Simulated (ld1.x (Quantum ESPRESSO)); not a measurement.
## Pseudopotential generation for radon (Rn): RRKJ, LDA (PZ), fully relativistic.

ld1.x (Quantum ESPRESSO) 7.5 input, shortened:

```
&input
   title='Rn', zed=86., rel=2, dft='PZ', iswitch=3,
   config='[Xe] 4f14 5d10 6s2 6p6', rel_dist='average'
 /
 &inputp
   pseudotype=2, tm=.false., lloc=-2, rcloc=1.20,
   nlcc=.false.
 /
3
6S  1  0   2.00   0.00  1.75  1.75  0.0
6P  2  1   6.00   0.00  1.95  1.95  0.0
5D  3  2  10.00   0.00  1.50  1.50  0.0
 &test
   configts(1)='5d10 6s2 6p6'
 /
```

Open shells are filled in proportion to 2j + 1 (rel_dist='average').

All-electron outer shells of the reference configuration (LDA (PZ), scalar-relativistic, ld1.x):

```csv
shell,level (eV),outermost node (bohr),outermost maximum (bohr)
5s,-201.85,0.42,0.72
5p,-127.86,0.45,0.81
5d,-46.39,0.48,0.94
6s,-22.17,0.90,1.64
6p,-7.90,1.04,2.06
```

Does the generator finish with these settings?

No. ld1.x (Quantum ESPRESSO) 7.5 stopped with "compute_chi: n is too large": the Bessel-function wave could not be built (negative determinant in compute_phi), and the routine for χ then failed on it.

Timing: the calculation behind this lasted 0.19 s of wall time on one thread (processor not recorded).
